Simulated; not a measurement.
Reactions of C$_{2}$H$_{8}$SSi$_{2}$, SMILES `[SiH3]C[SiH2]C=S`.

Isolated molecules relaxed with PBE0-D4/def2-TZVP; ΔE leaves out vibrations. CCSD(T)/CBS adds triple-zeta CCSD(T) − MP2 to the extrapolated MP2 energy (def2 sets, frozen cores). This one scheme is used for every species. DFT in def2-TZVPP. def2 core potentials past Kr. For Br, Se, Te outer-core shells are correlated without core-valence functions, which leaves a few kJ/mol of doubt a bond. Scalar relativity is left out up to krypton. One conformer a species, not always the lowest.

```json
{"reaction": "`[SiH3]C[SiH2]C=S` + NH₃ → `NC[SiH3]` + `[SiH3]C=S`", "CCSD(T)/CBS(def2) (kcal/mol)": "26.4"}
{"reaction": "`[SiH3]C[SiH2]C=S` + H₂Se → `[SiH3]C[SiH2][SeH]` + `C=S`", "CCSD(T)/CBS(def2) (kcal/mol)": "-14.9"}
{"reaction": "`[SiH3]C[SiH2]C=S` → `S[SiH]1C[SiH2]C1`", "CCSD(T)/CBS(def2) (kcal/mol)": "-42.2"}
{"reaction": "`[SiH3]C[SiH2]C=S` → `[SiH3]CC=S` + `[SiH2]`", "CCSD(T)/CBS(def2) (kcal/mol)": "62.0"}
{"reaction": "`[SiH3]C[SiH2]C=S` + `OC(F)(F)Cl` → `O[SiH2]C=S` + `FC(F)(Cl)C[SiH3]`", "CCSD(T)/CBS(def2) (kcal/mol)": "?"}
{"reaction": "`[SiH3]C[SiH2]C=S` + H₂Te → `[SiH3]C[SiH2][TeH]` + `C=S`", "CCSD(T)/CBS(def2) (kcal/mol)": "-14.8"}
{"reaction": "`[SiH3]C[SiH2]C=S` → `[SiH3][SiH2]CC=S`", "CCSD(T)/CBS(def2) (kcal/mol)": "?"}
{"reaction": "`[SiH3]C[SiH2]C=S` + H₂Se → `S=C[SiH2][SeH]` + `C[SiH3]`", "CCSD(T)/CBS(def2) (kcal/mol)": "?"}
{"reaction": "`[SiH3]C[SiH2]C=S` + HBr → `S=C[SiH2]Br` + `C[SiH3]`", "CCSD(T)/CBS(def2) (kcal/mol)": "-20.8"}
```

Q: Fill in the missing values. (Estimate.)

A: The calculation gave: `[SiH3]C[SiH2]C=S` + `OC(F)(F)Cl` → `O[SiH2]C=S` + `FC(F)(Cl)C[SiH3]`: -24.8 kcal/mol; `[SiH3]C[SiH2]C=S` → `[SiH3][SiH2]CC=S`: +4.6 kcal/mol; `[SiH3]C[SiH2]C=S` + H₂Se → `S=C[SiH2][SeH]` + `C[SiH3]`: -13.1 kcal/mol.

Largest T1 diagnostic: 0.016, for `C=S`.

Wall times of runs on species here (2 to 13 atoms): PBE0-D4/def2-TZVPP single point (20 runs), 0.25 to 8.5 s each; PBE0-D4/def2-TZVP relaxation (20 runs), 1.3 s to 2.6 min each; PBE0-D4/def2-TZVP vibrational analysis (15 runs), 0.9 s to 4.1 min each; CCSD(T)/def2-TZVPP single point (20 runs), 0.35 s to 7.2 min each. They ran on 2 to 4 threads of various AMD EPYC, Arm Neoverse and Intel Xeon processors (where recorded). Some hosts were shared, so the times are rough. The program was a development build.
